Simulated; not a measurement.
Problem. Valence configurations of At II. Method: Dirac Kohn-Sham, PBE, spin-unpolarised, spherical densities, point nucleus; open shells fill j = l - 1/2 first; computed with a radial shooting solver on a logarithmic mesh with Libxc functionals. Order these by energy: [Xe] 4f14 5d9 6s1 6p6; [Xe] 4f14 5d9 6s2 6p5; [Xe] 4f14 5d10 6s1 6p5; [Xe] 4f12.5 5d9.5 6s2 6p6; [Hg] 6p4; [Xe] 4f13 5d10 6s2 6p5; [Xe] 4f12 5d10 6s2 6p6; [Xe] 4f13 5d10 6s1 6p6.

Solution. From the lowest, in eV above it: [Hg] 6p4 0.000; [Xe] 4f14 5d10 6s1 6p5 14.246; [Xe] 4f14 5d9 6s2 6p5 34.758; [Xe] 4f14 5d9 6s1 6p6 49.996; [Xe] 4f13 5d10 6s2 6p5 196.11; [Xe] 4f13 5d10 6s1 6p6 211.56; [Xe] 4f12.5 5d9.5 6s2 6p6 323.17; [Xe] 4f12 5d10 6s2 6p6 413.02. NIST lists [Hg] 6p4 as the ground configuration; this level of theory agrees among the configurations tried. The energies are those of spherical spin-averaged densities, not of single terms.

Run times: 8 timed runs behind this needed 0.18 to 0.21 s of wall time each (median 0.19 s), on one thread (processor not recorded).
